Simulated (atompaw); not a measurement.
## Hf (Z = 72): PAW (atompaw) pseudisation with PBE, scalar-relativistic reference atom.

```json
{"Element": "Hf", "Generator": "atompaw 4.2.0.5", "Type": "PAW", "Functional": "PBE", "Relativity": "scalar-relativistic", "Frozen core": "[Xe] 4f14", "Valence charge": "4", "Reference configuration": "5d2 6s0 6p0 (charge +2)", "Partial waves": "6s (bound, empty): rc 3.00 bohr; 6s channel at -0.15 Ry: rc 2.40 bohr; 6p (bound, empty): rc 3.00 bohr; 6p channel at -0.55 Ry: rc 3.00 bohr; 5d (bound): rc 3.00 bohr; 5d channel at 0.55 Ry: rc 3.00 bohr", "Local potential": "vpsmatchnc scheme with l = 3 at 0 Ry, radius 2.00 bohr", "Core correction": "smooth core density matched at 2.10 bohr", "Augmentation charge": "besselshape compensation charge, radius 2.60 bohr; PAW radius 3.00 bohr; waves and projectors: custom rrkj gramschmidtortho"}
```

All-electron outer shells of the reference configuration (PBE, scalar-relativistic, ld1.x):

```csv
shell,level (eV),outermost node (bohr),outermost maximum (bohr)
4f,-31.91,–,0.45
6s,-17.50,1.36,2.68
5d,-16.70,0.67,1.65
6p,-12.02,1.62,3.36
```

(1) Is a potential produced?

Results:

(1) No. atompaw 4.2.0.5 stopped with "atompaw: The overlap operator has at least one negative eigenvalue!": the overlap operator built from these waves and projectors is not positive definite.

Cost: the atompaw run behind this lasted 6 s of wall time on one thread (processor not recorded).
